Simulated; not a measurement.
Dispersion coefficients C6 (hartree bohr^6) between ground-configuration atoms and ions, from the Casimir-Polder integral (3/pi) of alpha_A(iw) alpha_B(iw). Calculated with a radial shooting solver on a logarithmic mesh with Libxc functionals: non-relativistic Kohn-Sham, LB94 model potential, spin-polarised, spherical densities, point nucleus; open shells are filled with parallel spins first. Response by self-consistent Sternheimer equations with the Hartree and adiabatic LDA kernel.

\begin{tabular}{lrrrrrrr}
C6 & Br & Br+ & Br2+ & Br3+ & Br4+ & Br5+ & Br6+ \\ \hline
Br & 162.2 &  &  &  &  &  &  \\
Br+ & 110.4 & 75.97 &  &  &  &  &  \\
Br2+ & 79.62 & 55.21 & 40.32 &  &  &  &  \\
Br3+ & 58.67 & 40.87 & 29.94 & 22.29 &  &  &  \\
Br4+ & 44.13 & 30.79 & 22.59 & 16.84 & 12.74 &  &  \\
Br5+ & 33.95 & 23.66 & 17.35 & 12.93 & 9.789 & 7.531 &  \\
Br6+ & 21.07 & 14.72 & 10.83 & 8.093 & 6.144 & 4.738 & 3.005 \\
\end{tabular}

Static polarisabilities (bohr^3): Br ([Ar] 3d10 4s2 4p5) 20.44, Br+ ([Ar] 3d10 4s2 4p4) 12.33, Br2+ ([Ar] 3d10 4s2 4p3) 8.338, Br3+ ([Ar] 3d10 4s2 4p2) 5.946, Br4+ ([Ar] 3d10 4s2 4p1) 4.445, Br5+ ([Ar] 3d10 4s2) 3.485, Br6+ ([Ar] 3d10 4s1) 2.173. The combination rule 2 Ca Cb / ((alpha_b/alpha_a) Ca + (alpha_a/alpha_b) Cb) gives 110.1 for Br+-Br, against 110.4 from the integral.

Timing: 7 timed runs behind this took 0.51 to 0.75 s of wall time each (median 0.61 s), on one thread (processor not recorded).
